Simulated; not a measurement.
Reaction (ligand exchange at the Si–Se bond): `C[Se][SiH2]O` + `CN[SiH2]F` → `CN([SiH2]O)[SiH2]F` + `C[SeH]`

Isolated molecules relaxed with PBE0-D4/def2-TZVP; ΔE leaves out vibrations. CCSD(T)/CBS adds triple-zeta CCSD(T) − MP2 to the extrapolated MP2 energy (def2 sets, frozen cores). DFT in def2-TZVPP. For Se outer-core shells are correlated without core-valence functions, which leaves a few kJ/mol of doubt a bond. Scalar relativity is left out up to krypton. Each species was taken in one conformer, which may not be the lowest.

Q: Is it downhill or uphill in electronic energy at CCSD(T)/CBS, and by how much? (An estimate is asked.)

A: The calculation gave: Downhill: ΔE = -1.7 kcal/mol.

Q: What do these levels give: r2SCAN-D4, PBE0-D4, ωB97X-V, PBE, MP2/def2-TZVPP, HF/CBS(def2)? (An estimate is asked.)

A: The calculation gave: r2SCAN-D4 -0.9, PBE0-D4 -0.1, ωB97X-V -1.9, PBE 1.1, MP2/def2-TZVPP -2.4, HF/CBS(def2) -2.5 kcal/mol.

Largest T1 diagnostic among the species: 0.012.

The D4 term adds −1.0 kcal/mol with B3LYP and −0.6 kcal/mol with PBE0; it sums over pairs of atoms, weighted by their polarisabilities, and B3LYP, whose exchange is more repulsive, gets the larger term.

B3LYP here is the variant with VWN-RPA as its local correlation; programs differ in this.

Wall times of runs on species here: PBE0-D4/def2-TZVP vibrational analysis (3 runs), 43 s to 3.2 min each. They ran on 2 threads of AMD EPYC 7R13 (where recorded), plus one NVIDIA H100 GPU for one of the runs. Some shared hosts and GPUs; development build.
